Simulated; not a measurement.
Question: Es I, 99 electrons, occupied as [Rn] 5f11 7s2 (the NIST ground configuration). Method: scalar-relativistic Kohn-Sham, r2SCAN, spin-unpolarised, spherical densities, finite nucleus; meta-GGA in the generalised Kohn-Sham scheme; Fermi nuclear charge, rms radius 5.85 fm (estimated from 0.836 A^(1/3) + 0.57 fm); computed with a radial shooting solver on a logarithmic mesh with Libxc functionals. Some entries of the table are withheld. Estimate them.

orbital  occ.  eigenvalue (hartree)  <r> (bohr)
1s          2             -5113.164     0.01220
2s          2             -985.4281     0.05114
2p          6             -795.6901     0.04873
3s          2                   (1)      0.1321
3p          6             -203.1753      0.1381
3d         10             -162.9800      0.1263
4s          2             -67.99778      0.2840
4p          6             -51.03697      0.3089
4d         10             -35.64532      0.3195
4f         14             -20.00489      0.3101
5s          2             -15.57109      0.5799
5p          6             -10.18322      0.6560
5d         10              -4.93237         (2)
6s          2              -2.18118       1.283
6p          6                   (3)       1.631
5f         11              -0.17046       1.156
7s          2              -0.15031       3.953

Answer: 
(1) 3s eigenvalue (hartree): -255.1143
(2) 5d <r> (bohr): 0.7585
(3) 6p eigenvalue (hartree): -0.93591

The calculation behind this took 0.24 s of wall time on one thread (processor not recorded).
